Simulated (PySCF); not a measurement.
Al2(mu-Cl)2(F)4 (Al2Cl2F4), SMILES [F][Al]([F])[Cl].[F][Al]([F])[Cl] (of the two monomers; the molecule is their bridged dimer), neutral, multiplicity 1.

The structure is a stationary point at B3LYP-D3(BJ)/def2-SVP. The isomer is the one that the SMILES or the coordinates give; other isomers of the formula were not compared.

Level of theory: B3LYP-D3(BJ)/def2-SVP (PySCF 2.14.0).

Frequencies are harmonic and unscaled.

```
mode  ν (cm⁻¹)  IR (km/mol)  moving atoms (share of kinetic energy)
----  --------  -----------  --------------------------------------
1           30          1.7                         F 68 %, Cl 31 %
2          105          0.0                                 F 100 %
3          139          0.0                 F 78 %, Al 14 %, Cl 9 %
4          140          0.0                         F 54 %, Cl 46 %
5          154          0.0                         F 71 %, Al 29 %
6          192         36.1                         F 59 %, Cl 37 %
7          206         14.7                F 47 %, Cl 34 %, Al 19 %
8          213         53.6                         F 71 %, Cl 24 %
9          222          0.0                F 42 %, Al 38 %, Cl 20 %
10         274          0.0                Cl 48 %, F 33 %, Al 19 %
11         284          0.0                        Cl 55 %, Al 44 %
12         365        184.3                Cl 41 %, Al 40 %, F 20 %
13         387          0.0                Cl 43 %, Al 34 %, F 22 %
14         466        284.2                        Al 69 %, Cl 28 %
15         786        265.9                         F 72 %, Al 28 %
16         806          0.0                         F 67 %, Al 33 %
17         980          0.0                         Al 53 %, F 47 %
18         985        224.7                         Al 53 %, F 47 %
```
